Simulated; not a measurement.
The numbers below are computed, except where a source is named.
No III, configuration [Rn] 5f14. Code: a radial shooting solver on a logarithmic mesh with Libxc functionals. Model: scalar-relativistic Kohn-Sham, LDA (Slater exchange, Perdew-Zunger correlation), spin-polarised, spherical densities, finite nucleus; Fermi nuclear charge, rms radius 5.9 fm (estimated from 0.836 A^(1/3) + 0.57 fm).

Radial electron density D(r) = 4 pi r^2 rho(r):

r (bohr)   D(r) (e/bohr)
0.0004915          16.36
0.0005676          19.62
0.0006608          23.69
0.0007631          28.21
0.0008813          33.46
0.001026           39.88
0.001185           46.85
0.001368           54.74
0.00158            63.56
0.00184            73.83
0.002125           84.37
0.002454           95.50
0.002857           107.6
0.003299           118.9
0.00381            129.6
0.004436           139.5
0.005123           146.8
0.005916           151.5
0.006832           153.1
0.007954           151.4
0.009186           147.0
0.01061            141.0
0.01235            135.0
0.01426            132.1
0.01647            134.2
0.01918            143.6
0.02215            159.0
0.02558            178.0
0.02954            195.6
0.03439            206.2
0.03971            204.6
0.04586            192.3
0.05339            174.8
0.06166            164.5
0.07121            168.0
0.0829             184.8
0.09574            200.5
0.1106             200.8
0.1277             180.6
0.1487             150.0
0.1717             133.0
0.1983             137.0
0.2308             150.7
0.2666             149.8
0.3079             126.0
0.3584             89.56
0.4139             64.37
0.478              55.71
0.5521             55.78
0.6427             53.54
0.7422             45.84
0.8572             35.98
0.9979             27.00
1.152              20.58
1.331              15.36
1.549              10.52
1.789              6.651
2.067              3.723
2.387              1.815
2.779             0.7192
3.209             0.2515
3.706            0.07342
4.314            0.01635
4.982           0.003241

D(r) has 5 maxima, at r = 0.00683, 0.0364, 0.103, 0.248, 0.561 bohr, and minima at 0.0146, 0.0642, 0.179, 0.502 bohr, inside which lie 1.81, 10.69, 30.28, 63.47 electrons.

The calculation behind this took 0.36 s on one thread (processor not recorded).
